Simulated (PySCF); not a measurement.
An unknown gives this computed stick spectrum. Theory: PySCF 2.14.0, density-fitted response routines, TDDFT PBE0/def2-SVPD, vertical, gas phase, core orbitals frozen in the response. Geometries: PBE0-D3(BJ)/def2-SVP, one conformer each.

```tsv
state	ν̃ (cm⁻¹)	f	main configurations (H = HOMO, L = LUMO)
S1	42730	0.050	H→L (91%)
S2	46550	0.0003	H-1→L (71%), H-2→L (23%)
S3	49110	0.041	H-2→L (61%), H-1→L (22%), H-3→L (12%)
S4	54200	0.013	H-1→L+1 (68%), H-3→L (15%)
S5	55090	0.056	H-3→L (62%), H-1→L+1 (14%), H-2→L (10%)
S6	58110	0.307	H→L+1 (72%)
S7	58660	0.054	H-4→L (56%), H-2→L+1 (35%)
S8	59870	0.026	H→L+2 (85%)
S9	60550	0.069	H-2→L+1 (46%), H-4→L (31%)
S10	65360	0.0074	H→L+3 (52%), H-1→L+2 (25%), H→L+4 (13%)
```

**Question.** Which candidate is it? All have the formula C4H7B.
A. `[C@H]12[C@@H](C2)[C@H]1B`
B. `CC#CBC`
C. `B/C=C\C=C`
D. `B[C@@H]1CC1=C`

**Answer.** D. Its S1, at 5.30 eV, is the highest among the candidates; the nearest of the others has S1 at 4.57 eV. S1 is HOMO→LUMO (91%). Löwdin shares by element: HOMO carbon 79% or more, boron 5% (atoms not listed hold the other 16%); LUMO boron 46%, hydrogen 18% or more, carbon 12% or more (atoms not listed hold the other 25%). At the same level the other candidates give, for their lowest levels:
- `B/C=C\C=C`: 4.57 eV (f 0.458); 4.84 eV (f 0.000); 5.22 eV (f 0.002); 6.31 eV (f 0.154); 6.76 eV (f 0.000); T1 2.56 eV; HOMO -7.30, LUMO -2.40 eV
- `CBC#CC`: 3.98 eV (f 0.000); 5.44 eV (f 0.138); 6.15 eV (f 0.003); 6.74 eV (f 0.006); 6.76 eV (f 0.030); T1 3.65 eV; HOMO -7.32, LUMO -1.57 eV
- `B[C@H]1[C@H]2C[C@@H]12`: 4.43 eV (f 0.000); 5.84 eV (f 0.000); 6.68 eV (f 0.024); 6.84 eV (f 0.002); 7.00 eV (f 0.195); T1 3.99 eV; HOMO -7.13, LUMO -1.24 eV
Triplets come from the Tamm–Dancoff approximation.

Time and hardware: 4 timed runs behind this (TDDFT PBE0/def2-SVPD; inputs of 12 atoms) needed 34 to 94 s of wall time each, on one thread of Arm Neoverse N1 (where recorded). Some hosts were shared with other jobs.
